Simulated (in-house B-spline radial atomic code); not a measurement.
Configurations of Th6+, with energies counted from [Xe] 4f14 5d10 6s2 6p4. Level of theory: Dirac-Hartree-Fock, average of configuration, Fermi nucleus of rms radius 5.7848 fm; calculated with a radial B-spline atomic code at the basis-set limit. Energies include first-order Breit, QED and recoil terms.

Occupations are held fixed; configurations that lie above the ionisation limit could autoionise.

```tsv
configuration	E - E(ref) (eV)	highest orbital	its <r> (bohr)
[Xe] 4f14 5d10 6s1 6p4 6d1	53.728	6d5/2	2.228
[Xe] 4f14 5d10 6s2 6p3 9s1	64.591	9s1/2	6.924
[Xe] 4f14 5d10 6s1 6p4 8g1	100.8	8g7/2	11.61
[Xe] 4f14 5d9 6s2 6p4 8f1	146.61	8f7/2	8.021
[Xe] 4f13 5d10 6s2 6p5	325.64	6p3/2	1.739
[Xe] 4f13 5d10 6s2 6p4 10g1	407.04	10g7/2	19.06
[Kr] 4d9 4f14 5s2 5p6 5d10 6s2 6p4 6g1	751.42	6g7/2	5.784
```

(1) Order these further configurations by energy, lowest first.
A. [Xe] 4f14 5d10 6s1 6p4 7g1
B. [Xe] 4f14 5d10 6s2 6p3 10s1
C. [Xe] 4f14 5d10 6s1 6p4 10g1
D. [Xe] 4f14 5d9 5f1 6s2 6p4
E. [Xe] 4f14 5d9 6s2 6p4 6f1

(2) How far above the reference does [Xe] 4f14 5d10 6s2 6p3 6f1 lie?

(3) How far above the reference does [Kr] 4d9 4f14 5s2 5p6 5d10 6s2 6p4 10g1 lie?

Results:

(1) B (70.412 eV), D (93.257 eV), A (97.455 eV), C (104.74 eV), E (127.89 eV).

(2) 50.995 eV; its least bound orbital is 6f7/2 with <r> = 3.366 bohr.

(3) 763.85 eV; its least bound orbital is 10g7/2 with <r> = 19.06 bohr.

Cost: 15 timed runs behind this took 1.2 to 2 s of wall time each (median 1.4 s), on one thread (processor not recorded).
